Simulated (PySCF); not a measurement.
NMR data sheet: C₄H₁₁O₂P

* Formula: C4H11O2P
* SMILES: COCP(C)(C)=O
* InChI: InChI=1S/C4H11O2P/c1-6-4-7(2,3)5/h4H2,1-3H3
* Point group of the computed structure: C1
* Carbon signals: 3
* Proton signals: 3

Mapped SMILES: `[CH3:1][O:2][CH2:3][P:4]([CH3:5])([CH3:6])=[O:7]`. Each H is labelled by its parent atom.

PySCF 2.14.0 with density-fitted response routines calculation with NMR shieldings at PBE0/pcSseg-1/GIAO and structure optimised with GFN2-xTB; one conformer, averaged over atoms made equivalent by symmetry, fast rotation or ring inversion, relativity neglected, no solvent model.

δ = σ(ref) − σ, references computed at the same level: 1H (σref 31.72) and 13C (σref 186.93) vs TMS; H3PO4 for 31P (σref 318.38); 17O (σref 336.08) vs H2O.

```tsv
carbon	δC, type	δH (multiplicity)	HMBC from (2–3 bonds)	span of the C tensor (ppm)
C1	62.1, CH3	3.83 (s)	H(C3)	87
C3	77.4, CH2	3.64 (m)	H(C1), H(C5)/H(C6)	59
C5/C6	17.2, CH3	1.25 (m)	H(C3), H(C5)/H(C6)	41
```

Other nuclei:
```csv
atoms,nucleus,environment,δ (ppm),σ (ppm)
P4,31P,"phosphorus bonded to 3 C, O",14.1,304.2
O7,17O,P=O oxygen,120.6,215.5
O2,17O,ether oxygen,5.7,330.4
```

1. δC 77.4: sp3 CH2 bonded to O and P; pulled downfield by the heteroatom.
2. δC 62.1: methyl carbon bonded to O; the inductive effect lowers its shielding.
3. δC 17.2: methyl carbon bonded to P.
4. δH 3.83: hydrogen on a methyl carbon bonded to O; its carbon carries O, an electronegative neighbour.
5. δH 3.64: hydrogen on an sp3 CH2 bonded to O and P; its carbon carries O, an electronegative neighbour.

Splittings by 31P in the carbon and heteronuclear signals aren't shown, as no couplings were computed. Shifts are as computed. Against solution values, carbons near 30 ppm lie about +3 ppm off and those near 130 ppm about +5 ppm. Of 1211 compounds with measured shifts, 218 miss one by over three times the rms of a fit or turn the order of signals round; such compounds aren't used in these exercises. Experimental scales use liquid or dissolved standards, which lie at an offset from isolated H2O (liquid H2O: subtract about 36 ppm) and H3PO4. Multiplicities follow the n + 1 count of equivalent neighbours, as no J values were calculated; m marks all less simple cases, F and P coupling included.

Time and hardware: the PBE0/pcSseg-1 NMR shielding run behind this (18 atoms in its input) took 22 s of wall time on one thread of AMD EPYC 9R14, with a peak memory of 0.82 GiB. The host was shared with other jobs.
